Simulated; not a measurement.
**C2HFSn: structure from calculated spectroscopic constants**

These gas-phase data were calculated for one isomer of C2HFSn at PBE-D3(BJ)/def2-SVP (harmonic, unscaled wavenumbers; equilibrium rotational constants with average atomic masses):

- rotational constants: 8.471, 2.591, 1.984 GHz
- all wavenumbers above 1500 cm⁻¹: 3375, 2014

Candidates:

(1) `C#[C][Sn][F]`, a singlet
(2) `FC=[C]=[Sn]`, a singlet

Question: Assign the data to one candidate and say why.

Answer: Candidate (1). The band at 3375 cm⁻¹ lies where the ≡C–H stretch is expected; (2) has no mode between 3300 and 3560 cm⁻¹.

The same quantities for all candidates:

|  | rotational constants (GHz) | wavenumbers above 1500 cm⁻¹ | E above the lowest, PBE-D3(BJ)/def2-SVP (kcal/mol) |
| --- | --- | --- | --- |
| (1) | 8.471, 2.591, 1.984 | 3375, 2014 | 0.0 |
| (2) | 48.73, 1.278, 1.245 | 3034, 1675 | 26.6 |

Harmonic stretches to hydrogen usually lie a few per cent above observed fundamentals. Atoms past krypton carry core potentials. Programs: an electronic-structure code.

Time and hardware: 4 timed runs behind this (inputs of 5 atoms) took 22 to 72 s of wall time each, on one thread of AMD EPYC (Zen 3). The hosts were shared with other jobs. The program was a development build.
